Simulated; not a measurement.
One composition, many first guesses: CH5Si, drawn as C[SiH2]. Multiplicity 2 throughout.

Atoms are numbered as in this geometry, which each start damages in one way:

```xyz
7

C     -0.8131    -0.1236    -0.0492
Si     1.0433     0.1513    -0.3180
H     -1.4157     0.4774    -0.7213
H     -1.0798    -1.1648    -0.2016
H     -1.0977     0.1424     0.9702
H      1.4978     1.4604     0.1331
H      1.8653    -0.9430     0.1868
```
Charge 0, spin multiplicity 2.

Level of theory: PBE/def2-TZVP, unrestricted as run.

```
                               start  first stationary point  final structure  point group  ΔE (kcal/mol)
-  ---------------------------------  ----------------------  ---------------  -----------  -------------
A      bond C1-H4 stretched by 1.4 A                 minimum       same bonds           Cs            0.0
B     all coordinates scaled by 1.25                 minimum       same bonds           Cs            0.0
C  positions of C1 and Si2 exchanged       very flat minimum      [CH2][SiH3]           C1           14.0
D     bond Si2-H7 stretched by 0.5 A                 minimum       same bonds           Cs            0.0
E     all coordinates scaled by 0.88                 minimum       same bonds           Cs            0.0
```

ΔE is the electronic energy of the final structure above the lowest one found. Bonds are judged by distance (1.2 times the sum of covalent radii, 1.32 for bridging hydrogen, 1.5 where pieces are held stiffly; atoms across a flat four-ring of two O, N, S or halogen bridges, and doubly bridged s-block atoms, are not joined). An optimiser finds the nearest stationary point, so a lower structure may exist.
